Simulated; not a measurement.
The numbers below are computed, except where a source is named.
Kinetic energies: the exact non-interacting value of the Kohn-Sham orbitals and orbital-free approximations, as 100 (|E| - |E exact|)/|E exact|, negative where the magnitude is too small. Species: Fe3+ [Ar] 3d5; Ac+ [Rn] 7s2; Al+ [Ne] 3s2; Cs+ [Xe]. Code: a radial shooting solver on a logarithmic mesh with Libxc functionals. Model: non-relativistic Kohn-Sham, LDA (Slater exchange, Perdew-Wang correlation), spin-polarised, spherical densities, point nucleus. Every spin shell is full or empty, so the densities are truly spherical. Functionals are evaluated on that one density, not self-consistently.

functional          Fe3+      Ac+      Al+      Cs+
exact (hartree)  1257.70  23709.4  240.464  7546.60
Thomas-Fermi       -6.55    -4.45    -7.74    -5.17
von Weizsacker    -47.92   -65.87   -35.38   -59.76
TF + vW           +45.53   +29.68   +56.87   +35.07
TF + vW/9          -0.77    -0.65    -0.56    -0.70
LC94               -0.02    +0.04    +0.10    +0.04
revAPBEK           +0.35    +0.19    +0.64    +0.26
Thakkar            -0.41    -0.80    -0.04    -0.63
Pearson            -1.32    -0.79    -1.86    -0.92
PG1               +20.00   +11.90   +26.90   +14.46
DePristo-Kress     -0.09    -0.19    -0.06    -0.13
Ernzerhof          -0.32    -0.46    +0.15    -0.44

Time and hardware: 4 timed runs behind this needed 0.12 to 0.34 s of wall time each, on one thread (processor not recorded).
